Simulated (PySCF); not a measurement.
## Worked example: dipole moment from atomic charges

Ga(H)(F)2(NH3) (F₂GaH₄N), SMILES N.[F][GaH][F] (of its parts, which are bonded in the computed structure), neutral, multiplicity 1. Atoms are numbered in the order given.

```xyz
8

Ga     0.2612     0.3453     0.0000
H      0.5185     1.8775     0.0000
F      0.5657    -0.6142     1.4642
F      0.5657    -0.6142    -1.4642
N     -1.7821    -0.1124     0.0000
H     -2.4638     0.6467     0.0000
H     -1.9293    -0.6934     0.8287
H     -1.9293    -0.6934    -0.8287
```
Charge 0, spin multiplicity 1.

Coordinates come from a ωB97X-D3(BJ)/def2-SVP optimisation.

Charges (e) from PBE/def2-TZVP run with PySCF:

```csv
atom,Mulliken,ESP fit
Ga1,0.556,0.857
H2,-0.083,-0.210
F3,-0.393,-0.447
F4,-0.393,-0.447
N5,-0.527,-0.849
H6,0.271,0.356
H7,0.285,0.370
H8,0.285,0.370
```

The dipole moment of the full density is 5.76 D.

Question: What dipole moment does each set of point charges give, and which comes closer to that of the density?

Answer: 
μ = Σ q r, and 1 e Å = 4.8032 D.
Mulliken: Σ q r = (-1.171, 0.358, 0.000) e Å, |μ| = 5.88 D.
ESP fit: Σ q r = (-1.183, 0.263, 0.000) e Å, |μ| = 5.82 D.
ESP fit comes closer in size. Point charges leave out the atoms' own dipoles (lone pairs, polarised bonds); fits to the potential absorb them, partitions of the density don't.
